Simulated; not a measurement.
Relaxations of different proposals for one formula. CH7NSi, drawn as C[SiH2]N. Multiplicity 1 throughout.

Atoms are numbered as in this geometry, which each start damages in one way:

```xyz
10

C      1.3474     0.4326     0.1253
Si    -0.1730    -0.5897    -0.2317
N     -1.6236     0.4551    -0.1674
H      2.2464    -0.2159     0.0837
H      1.4369     1.2385    -0.6318
H      1.2616     0.8820     1.1359
H     -0.2914    -1.6573     0.7726
H     -0.0574    -1.1857    -1.5707
H     -2.4479    -0.1654    -0.3294
H     -1.6990     0.8057     0.8136
```
Charge 0, spin multiplicity 1.

Level of theory: PBE0/def2-TZVP, restricted.

```csv
,start,first stationary point,final structure,point group,ΔE (kcal/mol)
A,all coordinates scaled by 0.85,minimum,same bonds,C1,0.0
B,bond C1-H6 stretched by 0.5 A,minimum,same bonds,C1,0.0
C,positions of Si2 and N3 exchanged,minimum,"lost C–Si, Si–H, Si–H, N–H …; formed C–N, Si–H, Si–H, N–H … (bonds: 3 C–H, 1 C–N, 2 H–N, 2 H–Si, 1 N–Si)",C1,51.6
D,all coordinates scaled by 1.40,minimum,same bonds,C1,0.0
E,positions of C1 and Si2 exchanged,minimum,NC[SiH3],C1,33.1
F,bond N3-H9 stretched by 1.4 A,minimum,same bonds,C1,0.0
```

ΔE is the electronic energy of the final structure above the lowest one found. Bonds are judged by distance (1.2 times the sum of covalent radii, 1.32 for bridging hydrogen, 1.5 where pieces are held stiffly; atoms across a flat four-ring of two O, N, S or halogen bridges, and doubly bridged s-block atoms, are not joined). An optimiser finds the nearest stationary point, so a lower structure may exist.
